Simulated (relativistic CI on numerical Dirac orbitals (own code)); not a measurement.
## Electric-dipole transitions in C4+

Method of calculation: Dirac-Coulomb-Breit CI, KLI orbitals optimised for each configuration, model QED (radiative potential, 1s self-energy scaled to tabulated hydrogen-like ionisation energies), valence Slater integrals scaled by 0.85, P86 correlation energy added to each configuration (own radial code, finite nucleus).

CI space: 1s2, 1s 2s, 1s 2p, 1s 3s, 1s 3p, 1s 3d, 1s 4s, 1s 4p, 1s 4d, 1s 4f, 1s 5s, 1s 5p, 1s 5d, 1s 5f, 1s 5g, 1s 6s, 1s 6p, 1s 6d. Levels of other configurations are missing.

```csv
λ computed (nm),λ measured (nm),Miss (%),Lower,Upper,A (s⁻¹),E lower (eV),E upper (eV)
4.0343,4.0268,-0.2,1s2 1S_0 [1],1s 2p 1P°_1 [7],9.36e+11,0.000,307.327
22.746,,,1s 2s 3S_1 [2],1s 3p 3P°_2 [12],1.29e+10,298.466,352.975
25.099,,,1s 2p 3P°_1 [4],1s 3d 3D_2 [14],3.10e+10,304.069,353.468
25.099,,,1s 2p 3P°_1 [4],1s 3d 3D_1 [13],1.73e+10,304.069,353.468
25.100,,,1s 2p 3P°_0 [5],1s 3d 3D_1 [13],2.30e+10,304.071,353.468
25.106,24.874,-0.9,1s 2p 3P°_2 [6],1s 3d 3D_3 [15],4.14e+10,304.086,353.469
26.853,26.727,-0.5,1s 2p 1P°_1 [7],1s 3d 1D_2 [16],3.99e+10,307.327,353.499
50.150,,,1s 3d 3D_3 [15],1s 5f 3F°_4 [44],3.03e+09,353.469,378.192
72.047,,,1s 3p 3P°_1 [10],1s 4d 3D_2 [24],3.20e+09,352.970,370.179
72.064,,,1s 3p 3P°_2 [12],1s 4d 3D_3 [25],4.28e+09,352.975,370.180
72.627,,,1s 3d 3D_2 [14],1s 4f 1F°_3 [31],2.44e+09,353.468,370.539
72.630,,,1s 3d 3D_1 [13],1s 4f 3F°_2 [29],7.95e+09,353.468,370.539
72.631,,,1s 3d 3D_2 [14],1s 4f 3F°_3 [28],5.97e+09,353.468,370.538
72.634,,,1s 3d 3D_3 [15],1s 4f 3F°_4 [30],9.46e+09,353.469,370.539
72.758,,,1s 3d 1D_2 [16],1s 4f 1F°_3 [31],6.64e+09,353.499,370.539
72.762,,,1s 3d 1D_2 [16],1s 4f 3F°_3 [28],2.81e+09,353.499,370.538
76.393,76.018,-0.5 †,1s 3p 1P°_1 [17],1s 4d 1D_2 [26],4.56e+09,353.966,370.196
154.73,,,1s 4d 3D_1 [23],1s 5f 3F°_2 [43],1.55e+09,370.179,378.192
154.74,,,1s 4d 3D_2 [24],1s 5f 3F°_3 [42],1.22e+09,370.179,378.192
154.74,,,1s 4d 3D_3 [25],1s 5f 3F°_4 [44],1.85e+09,370.180,378.192
155.06,,,1s 4d 1D_2 [26],1s 5f 1F°_3 [47],1.37e+09,370.196,378.192
155.50,,,1s 4p 3P°_1 [20],1s 5d 3D_2 [38],6.64e+08,369.933,377.907
155.53,,,1s 4p 3P°_2 [22],1s 5d 3D_3 [39],8.87e+08,369.935,377.907
162.00,,,1s 4f 3F°_3 [28],1s 5g 3G_4 [45],2.53e+09,370.538,378.192
162.00,,,1s 4f 3F°_2 [29],1s 5g 3G_3 [46],2.44e+09,370.539,378.192
162.00,,,1s 4f 3F°_4 [30],1s 5g 3G_5 [48],2.66e+09,370.539,378.192
162.01,,,1s 4f 1F°_3 [31],1s 5g 1G_4 [49],2.56e+09,370.539,378.192
164.35,,,1s 4p 1P°_1 [27],1s 5d 1D_2 [40],1.01e+09,370.372,377.916
285.60,,,1s 5p 3P°_2 [36],1s 6d 3D_3 [57],2.65e+08,377.769,382.110
301.29,,,1s 5p 1P°_1 [41],1s 6d 1D_2 [58],3.22e+08,378.001,382.116
```

Wavelengths are those in vacuum, and terms are leading LS components. Brackets give the number of a level in order of energy, since labels repeat. Lines are ranked by strength, with weight on those to low levels. Left out are lines whose two gauges differ by over a factor of 2.5. The table gives the 30 that rank highest among the others. Strong lines can therefore be missing, and weak ones appear. Levels whose partners in the same complex of configurations lie outside the list can be far off, and so can their lines. Rates are taken at the computed energies, electric ones in the length gauge. Rates of lines that change the spin multiplicity live on the mixing of terms, and can be off by orders of magnitude.

Some lines that rank lower, and whose computed interval differs from the measured one by 7 % or more:

```csv
λ computed (nm),λ measured (nm),Miss (%),Lower,Upper,A (s⁻¹)
292.48,352.77,+20.6 †,1s 2s 1S_0 [3],1s 2p 1P°_1 [7],2.96e+07
```

The measured wavelength is the one that follows from the two measured levels. The miss is the computed interval less the measured one, in per cent of the measured one, so a positive miss means too short a wavelength. Of the 31 lines shown, 5 have both levels paired with measured ones; the size of their miss is 0.5 % in the median and 20.6 % at most. For the 3 without † the median is 0.5 % and the largest 0.9 %. The computed wavelengths are no substitute for measured ones, and since a rate goes as the third or a higher power of the interval, an error in the interval enters the rate several times over. A blank means that a level of the line was not paired with a measured one, not that no measurement exists; such lines were not tested and can miss by more.

† marks a line with a level whose pairing or tabulated value may be wrong. The reasons (energies in cm⁻¹) are:
- 1s 2s 1S_0 [3]; 1s 3p 1P°_1 [17]; 1s 4d 1D_2 [26]: in each case the tabulated value was read from a scan.

Over the whole run, shown here or not, 14 excited levels up to 3086439 cm⁻¹ could be paired with measured ones. Computed and measured energies differ by 4744 cm⁻¹ on average and 10454 at most. Of these pairs 7 are doubtful; for the other 7 the mean difference is 4190 cm⁻¹ and the largest 6392. A pair is called doubtful where the pairing or the tabulated value may be wrong. Even a pair in which no doubt was found can be wrongly paired or wrongly tabulated, most likely where its miss stands apart from the others of its configuration. Levels without a partner can miss by more.

Measured levels: Moore, Selected Tables of Atomic Spectra, NSRDS-NBS 3, section 3. The table was read from a scan.

Q: From the first table, what is the computed radiative lifetime of 1s 3d 3D_1?

A: The listed rates from this level add up to about 4.03e+10 s⁻¹, 97 % of its decay; with all channels τ = 2.41e-11 s.

Time and hardware: a run of the calculation behind this took 0.82 s of wall time on one thread of Arm Neoverse V1. The host was shared with other jobs, which can slow a run.
